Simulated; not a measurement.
All-electron atom: Es LXII in [Kr] 4d2.

Method: Dirac Kohn-Sham, LB94 model potential, spin-unpolarised, spherical densities, finite nucleus; open shells fill j = l - 1/2 first; Fermi nuclear charge, rms radius 5.85 fm (estimated from 0.836 A^(1/3) + 0.57 fm); computed with a radial shooting solver on a logarithmic mesh with Libxc functionals.

Energy parts (Ry):
part                    energy
kinetic             80829.4984
electron-nucleus  -152742.9564
Hartree             10876.6803
(The LB94 potential has no energy functional, so no total or exchange-correlation energy is given.)

Orbitals (lengths in bohr, moments of r in powers of bohr; <r^-3> diverges for s and p1/2; r(max) is where P^2 peaks):
orbital  occ.  eigenvalue (Ry)  <r^-3>    r(max)
1s1/2       2        -10482.39       -  0.007060
2s1/2       2        -2230.443       -   0.04319
2p1/2       2        -2169.911       -   0.03004
2p3/2       4        -1758.614   46630   0.03996
3s1/2       2        -764.0828       -    0.1219
3p1/2       2        -736.3204       -    0.1120
3p3/2       4        -637.0516   12370    0.1310
3d3/2       4        -594.0618    2222   0.09992
3d5/2       6        -574.5926    1634    0.1049
4s1/2       2        -361.5786       -    0.2587
4p1/2       2        -349.1159       -    0.2524
4p3/2       4        -315.6699    4339    0.2826
4d3/2       2        -296.7835   789.6    0.2649
4d5/2       0        -290.1349   569.2    0.2728

The highest occupied level is 4d3/2 at -4037.9 eV. Summed over all electrons, <r^2> = 1.203 bohr^2, which gives a Langevin (diamagnetic) susceptibility term of -0.953 x 10^-6 cm^3/mol. The electron density at the nucleus is 1.122e+07 e/bohr^3. The density falls to 0.001 e/bohr^3 at r = 0.75 bohr.

The run behind this took 0.12 s on one thread (processor not recorded).
